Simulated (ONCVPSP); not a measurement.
## How hard is this hydrogen ONCV potential?

hydrogen, optimised norm-conserving Vanderbilt (ONCV), made with ONCVPSP 4.0.1 (LDA (Perdew-Wang 92), scalar-relativistic). Core none, reference 1s1. Waves: 1s: rc 1.05 bohr, ncon 4, nbas 8, qcut 6.8 1/bohr, local; p scattering state at 0.44 Ha: rc 1.05 bohr, ncon 4, nbas 8, qcut 8.9 1/bohr, 1 projector. Local part: the s channel. Core correction: none.

Task: For each optimised wave give the share of its norm inside rc, the residual kinetic energy above qcut (Ha) and the cutoffs (Ha) for errors of 10, 1, 0.1 and 0.01 mHa per electron.

Result:

```json
{"wave": "1s", "norm inside rc": "0.306", "residual KE": "1.1e-04", "10 mHa": "8.1", "1 mHa": "15.9", "0.1 mHa": "23.9", "0.01 mHa": "130.7"}
{"wave": "p projector 1", "norm inside rc": "0.038", "residual KE": "1.2e-07", "10 mHa": "2.2", "1 mHa": "5.1", "0.1 mHa": "12.3", "0.01 mHa": "22.1"}
```

The occupied waves need 16 Ha and 24 Ha for 1 and 0.1 mHa.

The ONCVPSP run behind this needed 0.62 s (wall time) on one thread (processor not recorded).
